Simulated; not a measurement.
`N[Si](O)([SiH3])Cl`. Charge 0, multiplicity 1.

Z-matrix (Å, degrees):
```
Si
O 1 1.643
Si 1 2.337 2 111.6
N 1 1.695 2 111.6 3 124.0
Cl 1 2.069 2 107.2 3 -119.0
H 2 0.959 1 117.7 3 68.9
H 3 1.486 1 110.9 2 -166.7
H 3 1.488 1 109.6 2 -46.2
H 3 1.490 1 110.0 2 72.8
H 4 1.007 1 120.5 2 -76.9
H 4 1.008 1 121.1 2 72.9
```

(1) List the harmonic frequencies (cm⁻¹, unscaled) at PBE0-D4/def2-TZVP. (Estimate.)

(2) Is this a minimum?

(3) Give the ideal-gas thermochemistry at 298.15 K and 1 bar (rigid rotor, harmonic oscillator; point group C1, symmetry number 1).

Results:

(1) The program gave: 36, 96, 113, 154, 233, 262, 270, 292, 356, 435, 500, 519, 546, 817, 825, 836, 896, 930, 936, 957, 1573, 2208, 2220, 2235, 3602, 3700, 3909.

(2) Yes, all 27 modes are real.

(3) Zero-point energy 176.2 kJ/mol; H(298) − E = 203.2 kJ/mol; entropy 397.5 J/(mol·K), of which translation 169.3, rotation 118.2, vibration 110.0; G(298) − E = 84.6 kJ/mol. Modes under 100 cm⁻¹ are hindered rotations or soft bends, so the harmonic entropy is rough.

Wall-clock times of runs on this molecule (11 atoms): PBE0-D4/def2-TZVP relaxation, 64 s; PBE0-D4/def2-TZVP vibrational analysis, 3 min. They ran on 4 threads of Arm Neoverse V1. The hosts were shared with other jobs. The program was a development build.
